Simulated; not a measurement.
# Cost against result

Saddle point of C3H7Si, doublet (C₃H₄ (C=C=C) + SiH₃ → C₃H₇Si ([CH2][C][CH2][SiH3]); bonds formed: C1–Si4), PBE0-D4/def2-TZVP structure:

```xyz
11
angstrom
C 0.3100 0.5533 -1.1956
C 0.6574 1.0434 -0.0239
C 0.9453 1.4383 1.1767
Si -1.0073 -1.5830 -0.2685
H 1.0039 -0.0532 -1.7681
H -0.5608 0.9344 -1.7180
H 0.6171 0.8743 2.0463
H 1.5212 2.3415 1.3550
H 0.1756 -2.0302 0.5148
H -1.7832 -2.7874 -0.7028
H -1.8792 -0.7315 0.5843
```

Barriers are electronic and count from the start structure reached by relaxing down the imaginary mode. Spin–orbit coupling is left out.

Computed with an electronic-structure code (basis: as named in each row); correlated methods freeze the cores; orbitals are unrestricted. B3LYP uses VWN-RPA correlation. Extrapolation: Hartree–Fock as exp(−7.88 √X), correlation as X^−2.97.

Times are rough, for one single point on 8 threads of a shared host (Oxide Virtual Turin-like).

The estimate by CCSD(T) at an estimated basis limit (MP2 extrapolated from triple and quadruple zeta, plus CCSD(T) − MP2 in triple zeta) is 3.89 kcal/mol.

| method | basis | time (s) | barrier (kcal/mol) | method less estimate |
| --- | --- | --- | --- | --- |
| PBE-D4 | STO-3G | under 1 | -3.88 | -7.77 |
| SPW92 | def2-SVP | under 1 | -2.66 | -6.55 |
| HF | STO-3G | under 1 | 0.26 | -3.63 |
| PBE-D4 | def2-SVP | under 1 | -0.10 | -3.99 |
| B3LYP-D4 | 6-31G | under 1 | 2.43 | -1.46 |
| PBE0-D4 | def2-SVP | 1 | 1.21 | -2.68 |
| SPW92 | def2-TZVPP | 1 | -2.59 | -6.48 |
| BLYP-D4 | def2-TZVPP | 2 | 0.79 | -3.10 |
| PBE-D4 | def2-TZVPP | 2 | -0.19 | -4.08 |
| wB97M-V | def2-SVP | 2 | 2.84 | -1.05 |
| B3LYP-D4 | def2-TZVPP | 3 | 1.81 | -2.07 |
| r2SCAN-D4 | def2-TZVPP | 3 | 0.71 | -3.17 |
| PBE0-D4 | def2-TZVPP | 3 | 1.01 | -2.88 |
| BHLYP-D4 | def2-TZVPP | 3 | 3.08 | -0.81 |
| CAM-B3LYP-D4 | def2-TZVPP | 4 | 2.95 | -0.94 |
| RPA on PBE | def2-TZVPP | 4 | 4.07 | 0.18 |
| r2SCAN0-D4 | def2-TZVPP | 4 | 1.29 | -2.60 |
| B2PLYP | def2-TZVPP | 5 | 3.29 | -0.60 |
| CCSD(T) | def2-SVP | 5 | 5.34 | 1.45 |
| B97M-V | def2-TZVPP | 5 | 1.86 | -2.03 |
| PBE-QIDH | def2-TZVPP | 5 | 2.93 | -0.96 |
| wB97X-V | def2-TZVPP | 6 | 2.67 | -1.21 |
| wB97M-V | def2-TZVPP | 6 | 2.70 | -1.19 |
| MP2 | def2-QZVPP | 17 | 10.16 | 6.27 |
| CCSD(T) | def2-TZVPP | 72 | 3.91 | 0.02 |

All methods are single points on the PBE0-D4 structures; a negative value means that the method puts the saddle structure below the start.

No T1 diagnostic of these runs exceeds 0.034. ⟨S²⟩ of the unrestricted Hartree–Fock references: 0.77 to 0.98 (a pure state has 0.75). The unrestricted reference is spin-contaminated, which hurts MP2 most.

Radical steps of this kind take place in plasma deposition and etching.

Labels in which every atom is bracketed show which atoms are joined, not bond orders.
